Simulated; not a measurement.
F2+, 7 electrons, occupied as 1s1.5 2s2 2p3 3p0.5 (fractional occupations, a model configuration). Method: Dirac Kohn-Sham, PBE, spin-unpolarised, spherical densities, finite nucleus; open shells fill j = l - 1/2 first; Fermi nuclear charge, rms radius 2.8976 fm; computed with a radial shooting solver on a logarithmic mesh with Libxc functionals.

Spin-orbit splittings of the eigenvalues, e(l+1/2) - e(l-1/2), with zeta = 2 splitting/(2l+1) and mean radii in bohr:

shell  occ.  splitting (eV)  zeta (eV)  <r> j=l-1/2  <r> j=l+1/2
2p        3          0.1109    0.07390       0.8230       0.8243
3p      0.5         0.01202   0.008016        3.061        3.064
3d        0       0.0006383  0.0002553        3.544        3.545

The run behind this took 0.06 s of wall time on one thread of AMD EPYC 7R43. The host was shared with other jobs, which can slow a run.
